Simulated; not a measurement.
Reaction (cleavage of the Si–Si bond): `C=C[SiH]([SiH3])Cl` + `[SiH3]C#CS` → `[SiH3]C#CS[SiH3]` + `C=C[SiH2]Cl`

Program: an electronic-structure code. Geometries: PBE0-D4/def2-TZVP. ΔE: electronic, gas phase. CCSD(T)/CBS adds triple-zeta CCSD(T) − MP2 to the extrapolated MP2 energy (def2 sets, frozen cores). Functionals use def2-TZVPP. Each species was taken in one conformer, which may not be the lowest.

`C=C[SiH]([SiH3])Cl`:

Cartesian coordinates in Å:
```
C -2.260 0.690 -0.266
C -1.131 0.671 0.437
Si 0.042 -0.761 0.373
Si 2.150 -0.149 -0.440
Cl 0.333 -1.512 2.280
H -2.564 -0.151 -0.882
H -2.933 1.543 -0.256
H -0.875 1.538 1.044
H -0.577 -1.835 -0.447
H 3.075 -1.312 -0.395
H 2.036 0.329 -1.845
H 2.703 0.948 0.398
```

`[SiH3]C#CS`:

Cartesian coordinates in Å:
```
Si -1.011 -0.952 0.857
C 0.056 0.035 -0.231
C 0.775 0.704 -0.944
S 1.714 1.562 -2.035
H -2.437 -0.729 0.508
H -0.692 -2.394 0.710
H -0.774 -0.534 2.261
H 2.370 2.309 -1.127
```

`[SiH3]C#CS[SiH3]`:

```xyz
11

Si   -0.708   -0.178   -2.608
C    -0.054    0.488   -1.051
C     0.383    0.932   -0.009
S     0.994    1.571    1.416
Si    0.573   -0.162    2.631
H     0.370   -0.238   -3.626
H    -1.805    0.687   -3.108
H    -1.232   -1.546   -2.365
H     1.310   -1.332    2.100
H     1.053    0.203    3.986
H    -0.885   -0.423    2.634
```

`C=C[SiH2]Cl`:

```xyz
9

C    -0.254   -1.519    0.291
C     0.560   -0.483    0.106
Si   -0.082    1.187   -0.360
Cl    0.394    2.567    1.095
H    -1.332   -1.423    0.191
H     0.116   -2.507    0.550
H     1.632   -0.630    0.225
H     0.525    1.681   -1.619
H    -1.559    1.126   -0.479
```

| level | ΔE (kJ/mol) |
| --- | --- |
| PBE0-D4 | -52.4 |
| PBE | -48.5 |
| r2SCAN | -57.2 |
| CCSD(T)/def2-TZVPP | -59.7 |

Question: What does CCSD(T)/CBS give? (An estimate is asked.)

Answer: the program gave: -61.1 kJ/mol. The listed levels differ from it by 8.7, 12.6, 3.9, 1.4 kJ/mol.

Largest T1 diagnostic among the species: 0.013.

From PBE to PBE0 (25 % exact exchange), in def2-TZVPP and without D4, ΔE moves by −4.4 kJ/mol.

CCSD(T)/CBS has its own doubt, a few kJ/mol and more with outer-core shells, so smaller differences from it don't rank the levels.

Wall-clock times of runs on species here (8 to 12 atoms): PBE0-D4/def2-TZVPP single point (4 runs), 1.4 to 4.2 s each; PBE0-D4/def2-TZVP relaxation (4 runs), 7.5 to 43 s each; CCSD(T)/def2-TZVPP single point (4 runs), 16 s to 2.6 min each; PBE0-D4/def2-TZVP vibrational analysis (3 runs), 60 s to 2.8 min each. They ran on 2 to 4 threads of Arm Neoverse V2 or Intel Xeon Platinum 8581C (where recorded). Some hosts were shared, and the program was a development build.
